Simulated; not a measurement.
Values are calculated unless marked as measured or tabulated.
All-electron atom: Cn I in [Rn] 5f14 6d10 7s2 (a chosen configuration; the ground configuration is not known).

Level of theory: Dirac Kohn-Sham, PW91, spin-unpolarised, spherical densities, finite nucleus; Fermi nuclear charge, rms radius 6.07 fm (estimated from 0.836 A^(1/3) + 0.57 fm) (a radial shooting solver on a logarithmic mesh with Libxc functionals).

Energy parts (eV):
total: -1288709.11
kinetic: 1838981.32
electron-nucleus: -3568534.28
Hartree: 460068.40
exchange-correlation: -19224.55

Orbitals (lengths in bohr, moments of r in powers of bohr; <r^-3> diverges for s and p1/2; r(max) is where P^2 peaks; r(90%) holds 90 % of the orbital's charge):
orbital  occ.  eigenvalue (eV)  <r^-3>    r(max)       <r>  r(90%)
1s1/2       2        -191346.6       -  0.005281  0.009826  0.0187
2s1/2       2        -38865.54       -   0.03464   0.04027  0.0652
2p1/2       2        -37906.95       -   0.02255   0.03121  0.0548
2p3/2       4        -27064.18   74120   0.03457   0.04461  0.0728
3s1/2       2        -10402.41       -   0.09978    0.1068   0.159
3p1/2       2        -9922.464       -   0.09064   0.09861   0.151
3p3/2       4        -7302.714   20150    0.1139    0.1225   0.184
3d3/2       4        -6538.679    3651   0.08610    0.1044   0.163
3d5/2       6        -6090.933    2428   0.09178    0.1109   0.171
4s1/2       2        -2962.926       -    0.2211    0.2292   0.329
4p1/2       2        -2726.044       -    0.2152    0.2245   0.326
4p3/2       4        -1980.360    5906    0.2578    0.2681   0.387
4d3/2       4        -1609.137    1047    0.2438    0.2595   0.383
4d5/2       6        -1488.675   670.9    0.2547    0.2711   0.399
4f5/2       6        -1001.480   182.6    0.2082    0.2503   0.381
4f7/2       8        -966.0678   165.3    0.2128    0.2557   0.388
5s1/2       2        -762.7235       -    0.4407    0.4539   0.639
5p1/2       2        -656.5455       -    0.4443    0.4609   0.654
5p3/2       4        -443.4225    1680    0.5245    0.5466   0.774
5d3/2       4        -288.0909   268.9    0.5421    0.5783   0.833
5d5/2       6        -257.9213   168.5    0.5646    0.6040   0.870
6s1/2       2        -134.5152       -    0.8749    0.9307    1.31
6p1/2       2         -96.3835       -    0.9183    0.9938    1.41
5f5/2       6         -75.1641   33.74    0.6081    0.7030    1.06
5f7/2       8         -68.8463   29.96    0.6206    0.7201    1.09
6p3/2       4         -52.5420   319.7     1.114     1.232    1.76
6d3/2       4         -10.2175   30.11     1.346     1.666    2.53
7s1/2       2          -9.3931       -     2.077     2.463    3.63
6d5/2       6          -7.0413   16.86     1.435     1.826    2.82

The highest occupied level is 6d5/2 at -7.041 eV. The density falls to 0.001 e/bohr^3 at r = 4.31 bohr. Summed over all electrons, <r^2> = 78.62 bohr^2, which gives a Langevin (diamagnetic) susceptibility term of -62.3 x 10^-6 cm^3/mol.

The calculation behind this took 0.21 s (wall time) on one thread (processor not recorded).
